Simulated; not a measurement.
Trial structure: SiGeF4, start arrangement: direct bond, ends staggered.

```xyz
6

Si     0.0000     0.0000    -1.1700
Ge     0.0000     0.0000     1.1400
F      1.4549     0.0000    -2.0100
F     -1.4549     0.0000    -2.0100
F      0.0000     1.5329     2.0250
F      0.0000    -1.5329     2.0250
```
Charge 0, spin multiplicity 1.

Problem. Does this structure survive relaxation with PBE-D3(BJ)/def2-TZVP, restricted as run, and what comes out?

Solution. After 20 energy evaluations the energy has fallen by 74.4 kcal/mol and it ends as a complex of F2Si + F2Ge (closest contact Si1···Ge2 3.3 Å). Against the start: No longer counted as bonds: Si1–Ge2 (2.31 → 3.33 Å). The end point (Cs): not proven a minimum (small imaginary modes left: 33i cm⁻¹).

Final geometry:
```xyz
6

Si     0.0000    -0.7317    -1.8947
Ge     0.0002     0.1352     1.3194
F      1.2562     0.2627    -2.1796
F     -1.2562     0.2628    -2.1794
F     -0.0002     1.3691     2.5836
F      0.0000    -1.2981     2.3507
```

Another start of this set ends 29.0 kcal/mol lower at this level ([F][Ge][Si](F)(F)F; Cs). Bonds are judged by distance (1.2 times the sum of covalent radii, 1.32 for bridging hydrogen, 1.5 where pieces are held stiffly; atoms across a flat four-ring of two O, N, S or halogen bridges, and doubly bridged s-block atoms, are not joined).
